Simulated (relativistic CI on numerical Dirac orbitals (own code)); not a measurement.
**Line list: Electric-dipole lines, Pa49+**

Method of calculation: Dirac-Coulomb-Breit CI, orbitals from a KLI potential per configuration, QED by a radiative potential, unscaled Slater integrals (own radial code, finite nucleus).

Configuration list (outside the closed core [Ar] 3d10): 4s2.4p6.4d6, 4s2.4p6.4d5.4f, 4s2.4p5.4d7, 4s2.4p4.4d8, 4s.4p6.4d7, 4s.4p6.4d6.4f, 4p6.4d8, 4s.4p5.4d8, 4s2.4p6.4d5.5s, 4s2.4p6.4d5.5d, 4s2.4p4.4d7.5s, 4s2.4p6.4d4.5s2, 4s.4p6.4d6.5s, 4s2.4p6.4d5.6s, 4p6.4d7.5s, 4s.4p6.4d5.5s2. Levels of other configurations are missing.

| λ vac (nm) | Lower | Upper | A (s⁻¹) | E lower (eV) | E upper (eV) |
| --- | --- | --- | --- | --- | --- |
| 3.3267 | 4s2.4p6.4d6 3F_4 [1] | 4s2.4p6.4d5.4f 3F°_4 [194] | 7.21e+12 | 0.000 | 372.695 |
| 3.3323 | 4s2.4p6.4d6 3F_4 [1] | 4s2.4p6.4d5.4f 3D°_3 [191] | 4.83e+12 | 0.000 | 372.068 |
| 3.3374 | 4s2.4p6.4d6 3F_4 [1] | 4s2.4p6.4d5.4f 3G°_4 [188] | 1.16e+11 | 0.000 | 371.503 |
| 3.3402 | 4s2.4p6.4d6 3F_4 [1] | 4s2.4p6.4d5.4f 3G°_3 [186] | 6.15e+11 | 0.000 | 371.184 |
| 3.3406 | 4s2.4p6.4d6 3P_2 [2] | 4s2.4p6.4d5.4f 3D°_2 [199] | 2.34e+12 | 3.810 | 374.956 |
| 3.3547 | 4s2.4p6.4d6 3F_4 [1] | 4s2.4p6.4d5.4f 3G°_5 [183] | 6.16e+12 | 0.000 | 369.587 |
| 3.3668 | 4s2.4p6.4d6 3P_2 [2] | 4s2.4p6.4d5.4f 3D°_3 [191] | 8.99e+11 | 3.810 | 372.068 |
| 3.3912 | 4s2.4p6.4d6 3P_2 [2] | 4s2.4p6.4d5.4f 3G°_3 [182] | 1.74e+11 | 3.810 | 369.415 |
| 4.0341 | 4s2.4p6.4d6 5D_4 [5] | 4s2.4p6.4d5.4f 3H°_5 [156] | 1.26e+11 | 50.087 | 357.430 |
| 4.0437 | 4s2.4p6.4d6 5D_3 [4] | 4s2.4p6.4d5.4f 3D°_3 [154] | 1.15e+11 | 49.289 | 355.899 |
| 4.0523 | 4s2.4p6.4d6 5D_3 [4] | 4s2.4p6.4d5.4f 3F°_4 [151] | 4.25e+11 | 49.289 | 355.248 |
| 4.0543 | 4s2.4p6.4d6 5D_4 [5] | 4s2.4p6.4d5.4f 3D°_3 [154] | 2.52e+11 | 50.087 | 355.899 |
| 4.0578 | 4s2.4p6.4d6 3G_5 [7] | 4s2.4p6.4d5.4f 5F°_5 [162] | 1.32e+11 | 54.938 | 360.480 |
| 4.0582 | 4s2.4p6.4d6 1G_4 [13] | 4s2.4p6.4d5.4f 3G°_3 [192] | 2.08e+11 | 66.618 | 372.136 |
| 4.0629 | 4s2.4p6.4d6 5D_4 [5] | 4s2.4p6.4d5.4f 3F°_4 [151] | 1.43e+11 | 50.087 | 355.248 |
| 4.0630 | 4s2.4p6.4d6 3F_3 [15] | 4s2.4p6.4d5.4f 3F°_2 [193] | 3.80e+11 | 67.323 | 372.477 |
| 4.0644 | 4s2.4p6.4d6 3H_6 [8] | 4s2.4p6.4d5.4f 5F°_5 [162] | 5.12e+11 | 55.431 | 360.480 |
| 4.0653 | 4s2.4p6.4d6 3G_5 [7] | 4s2.4p6.4d5.4f 3H°_6 [161] | 1.41e+11 | 54.938 | 359.921 |
| 4.0666 | 4s2.4p6.4d6 1G_4 [13] | 4s2.4p6.4d5.4f 3G°_4 [188] | 2.45e+11 | 66.618 | 371.503 |
| 4.0675 | 4s2.4p6.4d6 3F_3 [15] | 4s2.4p6.4d5.4f 3G°_3 [192] | 2.52e+11 | 67.323 | 372.136 |
| 4.0717 | 4s2.4p6.4d6 3G_5 [7] | 4s2.4p5.4d7 3G°_4 [159] | 3.49e+11 | 54.938 | 359.440 |
| 4.0719 | 4s2.4p6.4d6 3H_6 [8] | 4s2.4p6.4d5.4f 3H°_6 [161] | 3.24e+11 | 55.431 | 359.921 |
| 4.0818 | 4s2.4p6.4d6 3F_2 [9] | 4s2.4p6.4d5.4f 3D°_2 [165] | 3.06e+11 | 57.864 | 361.615 |
| 4.0885 | 4s2.4p6.4d6 3D_3 [10] | 4s2.4p6.4d5.4f 3F°_2 [166] | 3.62e+11 | 58.994 | 362.244 |
| 4.0975 | 4s2.4p6.4d6 5D_4 [5] | 4s2.4p6.4d5.4f 3G°_5 [143] | 1.05e+11 | 50.087 | 352.673 |
| 4.0988 | 4s2.4p6.4d6 3G_5 [7] | 4s2.4p6.4d5.4f 3H°_5 [156] | 2.23e+11 | 54.938 | 357.430 |
| 4.1108 | 4s2.4p6.4d6 3D_3 [10] | 4s2.4p6.4d5.4f 1F°_3 [163] | 3.35e+11 | 58.994 | 360.596 |
| 4.1147 | 4s2.4p6.4d6 5D_4 [5] | 4s2.4p6.4d5.4f 3G°_5 [141] | 1.48e+11 | 50.087 | 351.410 |
| 4.1206 | 4s2.4p6.4d6 3D_3 [10] | 4s2.4p6.4d5.4f 3H°_4 [160] | 2.94e+11 | 58.994 | 359.886 |
| 4.1293 | 4s2.4p6.4d6 1G_4 [13] | 4s2.4p6.4d5.4f 3I°_5 [174] | 3.21e+11 | 66.618 | 366.869 |
| 4.1312 | 4s2.4p6.4d6 5D_3 [4] | 4s2.4p5.4d7 3D°_2 [136] | 2.11e+11 | 49.289 | 349.403 |
| 4.1327 | 4s2.4p6.4d6 5D_3 [4] | 4s2.4p5.4d7 5D°_3 [135] | 1.99e+11 | 49.289 | 349.300 |
| 4.1351 | 4s2.4p6.4d6 3F_4 [1] | 4s2.4p6.4d5.4f 3G°_5 [53] | 3.19e+11 | 0.000 | 299.831 |
| 4.1359 | 4s2.4p6.4d6 5D_4 [5] | 4s2.4p6.4d5.4f 5F°_4 [137] | 2.19e+11 | 50.087 | 349.862 |
| 4.1392 | 4s2.4p6.4d6 3P_0 [3] | 4s2.4p6.4d5.4f 3D°_1 [58] | 2.75e+11 | 13.595 | 313.132 |
| 4.1425 | 4s2.4p6.4d6 3G_5 [7] | 4s2.4p6.4d5.4f 3H°_6 [148] | 1.51e+11 | 54.938 | 354.234 |
| 4.1429 | 4s2.4p6.4d6 3F_4 [1] | 4s2.4p5.4d7 3D°_3 [52] | 1.26e+11 | 0.000 | 299.269 |
| 4.1464 | 4s2.4p6.4d6 3P_2 [2] | 4s2.4p5.4d7 3D°_3 [56] | 2.68e+11 | 3.810 | 302.824 |
| 4.1466 | 4s2.4p6.4d6 3H_6 [8] | 4s2.4p6.4d5.4f 3K°_7 [149] | 3.27e+11 | 55.431 | 354.430 |
| 4.1476 | 4s2.4p6.4d6 3P_2 [2] | 4s2.4p6.4d5.4f 3D°_2 [55] | 3.22e+11 | 3.810 | 302.739 |
| 4.1494 | 4s2.4p6.4d6 3H_6 [8] | 4s2.4p6.4d5.4f 3H°_6 [148] | 9.65e+10 | 55.431 | 354.234 |
| 4.1539 | 4s2.4p6.4d6 3F_4 [1] | 4s2.4p5.4d7 3D°_3 [51] | 2.33e+11 | 0.000 | 298.476 |
| 4.1542 | 4s2.4p6.4d6 3F_3 [15] | 4s2.4p6.4d5.4f 3H°_4 [172] | 1.93e+11 | 67.323 | 365.779 |
| 4.1602 | 4s2.4p6.4d6 3F_4 [1] | 4s2.4p5.4d7 3F°_4 [50] | 3.39e+11 | 0.000 | 298.021 |
| 4.1624 | 4s2.4p6.4d6 3P_2 [2] | 4s2.4p6.4d5.4f 3P°_1 [54] | 2.35e+11 | 3.810 | 301.680 |

Terms are leading LS components. Brackets give the number of a level in order of energy, since labels repeat. The list gives strong lines, with weight on those to low levels, without lines whose two gauges differ by over a factor of 2.5, among the lowest 200 of 2774 levels, so that lines to higher ones, which can be the strongest, are missing. Levels whose partners in the same complex of configurations lie outside the list can be far off, and so can their lines. Rates are taken at the computed energies, electric ones in the length gauge.

At this charge energies of transitions that change n are usually good to better than 1 %, and those within a shell (Δn = 0) to a few per cent.

LS names give the leading component of a level, which can be under half, so a name can repeat, a term be missing and a line seem to break the LS rules.

The run behind this took 1.4 s (wall time) on one thread (processor not recorded).
